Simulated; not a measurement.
Kinetic energies: the exact non-interacting value of the Kohn-Sham orbitals and orbital-free approximations, in hartree. Species: Lr3+ [Rn] 5f14; Ge2+ [Ar] 3d10 4s2; Hg [Hg]. Method: non-relativistic Kohn-Sham, PBE, spin-polarised, spherical densities, point nucleus; computed with a radial shooting solver on a logarithmic mesh with Libxc functionals. Every spin shell is full or empty, so the densities are truly spherical. Functionals are evaluated on that one density, not self-consistently.

functional,Lr3+,Ge2+,Hg
exact,33555.6,2074.48,18408.3
Thomas-Fermi,32132,1946.4,17558
von Weizsacker,10907,1002.2,6517.1
TF + vW,43039,2948.5,24075
TF + vW/9,33344,2057.7,18282
TF + vW/5,34314,2146.8,18861
LC94,33570,2073.5,18411
APBEK,33575,2075.3,18416
revAPBEK,33615,2080.1,18441
Perdew 92,33346,2058.0,18283
Thakkar,33275,2063.8,18264
Pearson,33302,2049.5,18254
LKT,38415,2547.8,21336
PG1,37335,2449.0,20691
DePristo-Kress,33491,2071.6,18371

Cost: 3 timed runs behind this took 0.15 to 0.29 s of wall time each, on one thread (processor not recorded).
